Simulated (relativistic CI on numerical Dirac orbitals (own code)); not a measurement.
## Line list: Electric-dipole lines, Ra⁵⁺

Calculated at this level of theory: Dirac-Coulomb-Breit CI, orbitals from a KLI potential per configuration, model QED (radiative potential, 1s self-energy scaled to tabulated hydrogen-like ionisation energies), valence Slater integrals scaled by 0.85, P86 correlation energy added to each configuration (own radial code, finite nucleus).

CI space (outside the closed core [Xe] 4f14 5d10): 6s2 6p3, 6s 6p4, 6s2 6p2 6d, 6p5, 6s2 6p2 5f, 6s2 6p2 6f, 6s 6p3 6d, 6s2 6p2 7s, 6s2 6p2 6g, 6s2 6p2 7p, 6s2 6p 5f 6d, 6s 6p3 6f, 6s2 6p 5f2, 6s2 5f2 6d, 6s2 5f3, 6s2 5f2 6f, 6s 6p 5f2 6d, 6s2 5f2 7s. Double excitations out of closed p, d and f shells are left out; levels of such configurations are missing from the list, as are those of other unlisted configurations, and high levels can miss mixing partners.

| λ vac (Å) | Lower | Upper | A (s⁻¹) | E lower (cm⁻¹) | E upper (cm⁻¹) |
| --- | --- | --- | --- | --- | --- |
| 397.87 | 6s2 6p3 2P°_3/2 [1] | 6s2 6p2 6d 2D_3/2 [46] | 2.44e+10 | 0 | 251336 |
| 403.46 | 6s2 6p3 4S°_3/2 [2] | 6s2 6p2 6d 4P_1/2 [73] | 6.11e+10 | 47165 | 295019 |
| 404.26 | 6s2 6p3 4S°_3/2 [2] | 6s2 6p2 6d 4P_3/2 [71] | 4.10e+10 | 47165 | 294534 |
| 404.56 | 6s2 6p3 2P°_3/2 [1] | 6s2 6p2 6d 2F_5/2 [44] | 1.86e+10 | 0 | 247182 |
| 404.83 | 6s2 6p3 2P°_3/2 [1] | 6s2 6p2 6d 2S_1/2 [43] | 4.78e+10 | 0 | 247015 |
| 405.61 | 6s2 6p3 4S°_3/2 [2] | 6s2 6p2 6d 2D_5/2 [70] | 1.81e+10 | 47165 | 293707 |
| 405.93 | 6s2 6p3 2P°_1/2 [4] | 6s2 6p2 6d 2D_3/2 [80] | 1.85e+10 | 67329 | 313676 |
| 412.09 | 6s2 6p3 2P°_3/2 [1] | 6s2 6p2 6d 4P_3/2 [41] | 5.28e+10 | 0 | 242665 |
| 416.81 | 6s2 6p3 2D°_5/2 [3] | 6s2 6p2 6d 2F_7/2 [72] | 4.89e+10 | 55009 | 294924 |
| 417.49 | 6s2 6p3 2D°_5/2 [3] | 6s2 6p2 6d 4P_3/2 [71] | 1.65e+10 | 55009 | 294534 |
| 417.80 | 6s2 6p3 2P°_1/2 [4] | 6s2 6p2 6d 2D_3/2 [78] | 3.63e+10 | 67329 | 306675 |
| 418.94 | 6s2 6p3 2D°_5/2 [3] | 6s2 6p2 6d 2D_5/2 [70] | 4.14e+10 | 55009 | 293707 |
| 423.89 | 6s2 6p3 2P°_3/2 [1] | 6s2 6p2 6d 4P_5/2 [38] | 3.89e+10 | 0 | 235912 |
| 427.84 | 6s2 6p2 5f 2F°_7/2 [7] | 6s2 6p 5f 6d 4P_5/2 [192] | 1.88e+10 | 161426 | 395158 |
| 431.52 | 6s2 6p2 5f 4G°_5/2 [6] | 6s2 6p 5f 6d 2P_3/2 [180] | 1.76e+10 | 156085 | 387823 |
| 432.67 | 6s2 6p2 5f 4G°_5/2 [6] | 6s2 6p 5f 6d 4G_5/2 [177] | 1.55e+10 | 156085 | 387209 |
| 433.83 | 6s2 6p2 5f 2F°_7/2 [7] | 6s2 6p 5f 6d 4F_7/2 [188] | 1.55e+10 | 161426 | 391933 |
| 440.72 | 6s2 6p2 5f 4G°_5/2 [6] | 6s2 6p 5f 6d 4H_7/2 [159] | 2.06e+10 | 156085 | 382987 |
| 444.78 | 6s2 6p2 5f 2F°_7/2 [7] | 6s2 6p 5f 6d 4D_7/2 [174] | 7.83e+09 | 161426 | 386259 |
| 445.72 | 6s2 6p2 5f 2F°_7/2 [7] | 6s2 6p 5f 6d 2H_9/2 [172] | 9.41e+09 | 161426 | 385780 |
| 446.34 | 6s2 6p3 2P°_3/2 [5] | 6s2 6p2 7s 2S_1/2 [99] | 6.65e+10 | 115568 | 339613 |
| 450.81 | 6s2 6p2 5f 2F°_7/2 [7] | 6s2 6p 5f 6d 4G_9/2 [164] | 9.69e+09 | 161426 | 383249 |
| 463.29 | 6s2 6p3 2D°_5/2 [3] | 6s 6p4 2P_3/2 [58] | 3.87e+10 | 55009 | 270859 |
| 469.47 | 6s2 6p3 4S°_3/2 [2] | 6s2 6p2 7s 2P_1/2 [49] | 1.79e+10 | 47165 | 260171 |
| 473.15 | 6s2 6p3 2P°_3/2 [5] | 6s2 6p2 7s 2P_3/2 [90] | 4.25e+10 | 115568 | 326919 |
| 478.30 | 6s2 6p3 4S°_3/2 [2] | 6s 6p4 2D_5/2 [48] | 1.59e+10 | 47165 | 256237 |
| 480.20 | 6s2 6p3 2D°_5/2 [3] | 6s2 6p2 7s 2D_5/2 [50] | 1.39e+10 | 55009 | 263256 |
| 484.05 | 6s2 6p3 2P°_3/2 [5] | 6s2 6p2 6d 2D_5/2 [86] | 4.29e+10 | 115568 | 322159 |
| 489.08 | 6s2 6p3 2P°_1/2 [4] | 6s2 6p2 6d 2P_1/2 [59] | 4.08e+10 | 67329 | 271794 |
| 491.56 | 6s2 6p3 2P°_3/2 [5] | 6s2 6p2 7s 4P_5/2 [84] | 1.50e+10 | 115568 | 319000 |
| 496.95 | 6s2 6p3 2D°_5/2 [3] | 6s 6p4 2D_5/2 [48] | 1.18e+10 | 55009 | 256237 |
| 499.96 | 6s2 6p3 4S°_3/2 [2] | 6s2 6p2 6d 2F_5/2 [44] | 1.88e+10 | 47165 | 247182 |
| 502.35 | 6s2 6p3 2P°_1/2 [4] | 6s2 6p2 7s 2D_3/2 [55] | 1.12e+10 | 67329 | 266395 |
| 504.78 | 6s2 6p3 2P°_3/2 [5] | 6s2 6p2 6d 2D_3/2 [80] | 1.24e+10 | 115568 | 313676 |
| 516.78 | 6s 6p4 4P_5/2 [9] | 6s 6p3 6d 4D°_7/2 [104] | 8.74e+09 | 167039 | 360547 |
| 527.23 | 6s2 6p3 2D°_5/2 [3] | 6s2 6p2 6d 2G_7/2 [42] | 1.79e+10 | 55009 | 244682 |
| 533.60 | 6s2 6p2 6d 4F_5/2 [10] | 6s 6p3 6d 4G°_7/2 [127] | 1.57e+10 | 185033 | 372438 |
| 540.45 | 6s2 6p3 2P°_3/2 [1] | 6s2 6p2 6d 4F_5/2 [10] | 9.46e+09 | 0 | 185033 |
| 555.89 | 6s2 6p2 5f 2G°_7/2 [13] | 6s2 6p 5f 6d 4H_9/2 [152] | 6.31e+09 | 200990 | 380883 |
| 562.17 | 6s2 6p2 5f 4G°_9/2 [15] | 6s2 6p 5f 6d 4G_11/2 [163] | 1.01e+10 | 205256 | 383137 |
| 564.96 | 6s2 6p2 5f 2G°_9/2 [31] | 6s2 6p 5f 6d 2I_11/2 [199] | 8.82e+09 | 221386 | 398390 |
| 578.66 | 6s2 6p2 6d 4F_7/2 [30] | 6s 6p3 6d 4G°_9/2 [190] | 1.26e+10 | 220140 | 392952 |
| 585.04 | 6s2 6p2 5f 4G°_11/2 [21] | 6s2 6p 5f 6d 4I_13/2 [168] | 1.01e+10 | 213439 | 384366 |
| 629.05 | 6s2 6p2 6d 4F_3/2 [8] | 6s2 6p2 6f 2F°_5/2 [87] | 6.51e+09 | 164539 | 323508 |
| 638.12 | 6s2 6p2 6d 2G_9/2 [37] | 6s2 6p2 6f 2H°_11/2 [169] | 9.48e+09 | 227904 | 384613 |

Terms are leading LS components. Brackets give the number of a level in order of energy, since labels repeat. The list gives strong lines, with weight on those to low levels, without lines whose two gauges differ by over a factor of 2.5, among the lowest 200 of 2033 levels, so that lines to higher ones, which can be the strongest, are missing. Levels whose partners in the same complex of configurations lie outside the list can be far off, and so can their lines. Rates are taken at the computed energies, electric ones in the length gauge.

At this charge configurations can still be misplaced by up to about 7 % of their energy. Levels and lines within the n = 5 or 6 shells can be off by up to 10 % or somewhat more, and those that change n by about 2 %, since core polarisation is missing. Levels that differ in their count of f electrons can be misplaced by several ten thousand cm⁻¹, since the correlation energy of f electrons is missing or only estimated; rates across such gaps can be off by orders of magnitude.

LS names give the leading component of a level, which can be under half, so a name can repeat, a term be missing and a line seem to break the LS rules.

Time and hardware: the run behind this needed 2.7 s (wall time) on one thread of Arm Neoverse V2. The host was shared, so the time is rough.
